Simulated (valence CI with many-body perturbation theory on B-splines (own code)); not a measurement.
**Bk XCII: E2, E3, M1, M2 decay**

Calculated by relativistic CI+MBPT: four valence electrons over a frozen Dirac-Fock core [He], radial functions for each j: 11 s, 11 p, 10 d, 8 f, 5 g, 2 h, with the one-electron correlation potential Σ1, the two-electron term Σ2, the three-electron term Σ3, Breit, model QED; selected CI, second order for the rest, scaled by the run's own slope (own B-spline code, finite nucleus).

The last digits are not significant, and no measured levels were compared; by estimate large intervals hold to a few tenths of a per cent, small ones and those within an open d or f shell to about a per cent. Among the levels kept, up to 990 cm⁻¹ of a level comes from second order outside the variational space, and about a tenth of that is noise between levels of different J, which matters for small intervals.

Lines 1 to 50 of 96 in falling wavelength, among levels below 240120 × 10³ cm⁻¹, chosen from the decays that carry over 1 % of a level's rate. Wavelengths and rates use the calculated energies. Electric multipoles are in the length gauge, E1 and E2 with the static RPA response of the core. Weak lines are less certain than strong ones. Lines between different terms over intervals too small for the method are left out, as are lines whose strength nearly cancels. The highest levels of a list are the least certain.

Levels are named by their leading jj configuration (3d3/2^4 stands for four electrons in 3d with j = 3/2), which in mixed levels can hold well under half, so a name can repeat and another be missing. Letters in brackets count levels of one name in rising energy.

| λ vac (nm) | Upper | Lower | Type | A (s⁻¹) | Branch % |
| --- | --- | --- | --- | --- | --- |
| 0.2399 | (2s 2p1/2 2p3/2^2) J=2 [a] | (2s 2p1/2^2 2p3/2) J=2 | M1 | 8.98e+11 | 1.6 |
| 0.2384 | (2s^2 2p1/2 2p3/2) J=1 | (2s^2 2p1/2^2) J=0 | M1 | 7.89e+11 | 100.0 |
| 0.2377 | (2s^2 2p1/2 2p3/2) J=2 | (2s^2 2p1/2^2) J=0 | E2 | 1.42e+10 | 100.0 |
| 0.2360 | (2s^2 2p3/2 3p1/2) J=1 | (2s^2 2p1/2 3p1/2) J=0 | M1 | 4.06e+11 | 1.2 |
| 0.2356 | (2s^2 2p3/2^2) J=2 | (2s^2 2p1/2 2p3/2) J=2 | M1 | 6.08e+11 | 23.2 |
| 0.2349 | (2s^2 2p3/2^2) J=2 | (2s^2 2p1/2 2p3/2) J=1 | M1 | 6.03e+11 | 23.0 |
| 0.2347 | (2s^2 2p3/2 3p3/2) J=3 | (2s^2 2p1/2 3p3/2) J=2 | M1 | 6.17e+11 | 1.1 |
| 0.2345 | (2s^2 2p3/2 3d5/2) J=4 | (2s^2 2p1/2 3d5/2) J=3 | M1 | 6.05e+11 | 12.2 |
| 0.2323 | (2s^2 2p3/2 3p1/2) J=2 | (2s^2 2p1/2 3p1/2) J=1 | M1 | 6.16e+11 | 1.9 |
| 0.2314 | (2s^2 2p3/2^2) J=0 | (2s^2 2p1/2 2p3/2) J=2 | E2 | 4.02e+10 | 1.5 |
| 0.2308 | (2s^2 2p3/2^2) J=0 | (2s^2 2p1/2 2p3/2) J=1 | M1 | 1.26e+12 | 45.9 |
| 0.2181 | (2s 2p1/2^2 2p3/2) J=2 | (2s^2 2p1/2^2) J=0 | M2 | 2.91e+09 | 4.2 |
| 0.08193 | (2s 2p1/2^2 3p1/2) J=0 | (2s 2p1/2^2 2p3/2) J=1 | M1 | 1.07e+12 | 5.2 |
| 0.08137 | (2s^2 2p3/2 3p1/2) J=2 | (2s^2 2p3/2^2) J=0 | E2 | 2.77e+12 | 8.6 |
| 0.08136 | (2s^2 2p3/2 3p1/2) J=1 | (2s^2 2p3/2^2) J=0 | M1 | 3.54e+11 | 1.0 |
| 0.08126 | (2s^2 2p1/2 3p1/2) J=1 | (2s^2 2p1/2 2p3/2) J=2 | E2 | 7.14e+12 | 43.3 |
| 0.08126 | (2s^2 2p1/2 3p1/2) J=1 | (2s^2 2p1/2 2p3/2) J=2 | M1 | 9.10e+11 | 5.5 |
| 0.08123 | (2s 2p1/2^2 3p1/2) J=0 | (2s 2p1/2^2 2p3/2) J=2 | E2 | 1.43e+13 | 69.8 |
| 0.08117 | (2s^2 2p1/2 3p1/2) J=1 | (2s^2 2p1/2 2p3/2) J=1 | E2 | 7.15e+12 | 43.4 |
| 0.08117 | (2s^2 2p1/2 3p1/2) J=1 | (2s^2 2p1/2 2p3/2) J=1 | M1 | 1.83e+11 | 1.1 |
| 0.08086 | (2s^2 2p3/2 3p1/2) J=2 | (2s^2 2p3/2^2) J=2 | E2 | 1.00e+13 | 31.1 |
| 0.08086 | (2s^2 2p3/2 3p1/2) J=2 | (2s^2 2p3/2^2) J=2 | M1 | 5.45e+11 | 1.7 |
| 0.08086 | (2s^2 2p3/2 3p1/2) J=1 | (2s^2 2p3/2^2) J=2 | E2 | 7.19e+12 | 20.8 |
| 0.08086 | (2s^2 2p3/2 3p1/2) J=1 | (2s^2 2p3/2^2) J=2 | M1 | 9.04e+11 | 2.6 |
| 0.08082 | (2s^2 2p1/2 3p1/2) J=0 | (2s^2 2p1/2 2p3/2) J=2 | E2 | 1.42e+13 | 50.2 |
| 0.08074 | (2s^2 2p1/2 3p1/2) J=0 | (2s^2 2p1/2 2p3/2) J=1 | M1 | 1.06e+12 | 3.7 |
| 0.07446 | (2s 2p1/2 2p3/2 3p3/2) J=4 | (2s 2p1/2 2p3/2^2) J=2 [b] | E2 | 6.42e+11 | 1.6 |
| 0.07381 | (2s 2p1/2 2p3/2 3p3/2) J=4 | (2s 2p1/2 2p3/2^2) J=3 | E2 | 4.97e+12 | 12.7 |
| 0.07379 | (2s^2 2p3/2 3p3/2) J=2 | (2s^2 2p3/2^2) J=0 | E2 | 3.10e+12 | 5.4 |
| 0.07378 | (2s 2p1/2 2p3/2 3p3/2) J=3 [a] | (2s 2p1/2 2p3/2^2) J=2 [a] | E2 | 4.98e+12 | 4.8 |
| 0.07377 | (2s 2p1/2 2p3/2 3p3/2) J=0 [b] | (2s 2p1/2 2p3/2^2) J=2 [b] | E2 | 8.72e+12 | 3.6 |
| 0.07372 | (2p1/2^2 2p3/2 3p3/2) J=0 | (2p1/2^2 2p3/2^2) J=2 | E2 | 1.48e+13 | 1.2 |
| 0.07367 | (2s^2 2p1/2 3p3/2) J=2 | (2s^2 2p1/2 2p3/2) J=2 | E2 | 5.36e+12 | 12.4 |
| 0.07366 | (2s^2 2p1/2 3p3/2) J=1 | (2s^2 2p1/2 2p3/2) J=2 | E2 | 3.85e+12 | 10.6 |
| 0.07360 | (2s^2 2p1/2 3p3/2) J=2 | (2s^2 2p1/2 2p3/2) J=1 | E2 | 2.32e+12 | 5.4 |
| 0.07359 | (2s^2 2p1/2 3p3/2) J=1 | (2s^2 2p1/2 2p3/2) J=1 | E2 | 3.87e+12 | 10.7 |
| 0.07357 | (2s^2 2p3/2 3p3/2) J=3 | (2s^2 2p3/2^2) J=2 | E2 | 6.15e+12 | 10.9 |
| 0.07357 | (2s^2 2p3/2 3p3/2) J=1 | (2s^2 2p3/2^2) J=2 | E2 | 5.08e+12 | 4.2 |
| 0.07335 | (2s^2 2p3/2 3d5/2) J=4 | (2s 2p1/2 2p3/2^2) J=3 | E2 | 7.45e+10 | 1.5 |
| 0.07319 | (2s^2 2p3/2 3p3/2) J=0 | (2s^2 2p3/2^2) J=2 | E2 | 1.52e+13 | 17.7 |
| 0.07183 | (2s 2p1/2 2p3/2 3d5/2) J=5 | (2s 2p1/2 2p3/2^2) J=3 | M2 | 7.43e+11 | 51.2 |
| 0.07183 | (2s 2p1/2 2p3/2 3d5/2) J=5 | (2s 2p1/2 2p3/2^2) J=3 | E3 | 4.40e+10 | 3.0 |
| 0.07157 | (2s^2 2p3/2 3d5/2) J=4 | (2s^2 2p3/2^2) J=2 | M2 | 7.34e+11 | 14.7 |
| 0.07157 | (2s^2 2p3/2 3d5/2) J=4 | (2s^2 2p3/2^2) J=2 | E3 | 5.55e+10 | 1.1 |
| 0.05643 | (2s 2p1/2 2p3/2 3p3/2) J=3 [a] | (2s 2p1/2^2 2p3/2) J=2 | E2 | 2.19e+12 | 2.1 |
| 0.05633 | (2s 2p1/2 2p3/2 3p3/2) J=4 | (2s 2p1/2^2 2p3/2) J=2 | E2 | 7.43e+12 | 19.0 |
| 0.05624 | (2s^2 2p1/2 3p3/2) J=2 | (2s^2 2p1/2^2) J=0 | E2 | 7.90e+12 | 18.2 |
| 0.05623 | (2s^2 2p1/2 3p3/2) J=1 | (2s^2 2p1/2^2) J=0 | M1 | 7.40e+11 | 2.0 |
| 0.05610 | (2s 2p1/2^2 4p1/2) J=0 | (2s 2p1/2^2 2p3/2) J=2 | E2 | 4.41e+12 | 1.1 |
| 0.05607 | (2s^2 2p3/2 3p3/2) J=3 | (2s^2 2p1/2 2p3/2) J=2 | E2 | 4.04e+12 | 7.2 |

The calculation behind this took 98 s on one thread of Arm Neoverse V1. The host was shared, so the time is rough.
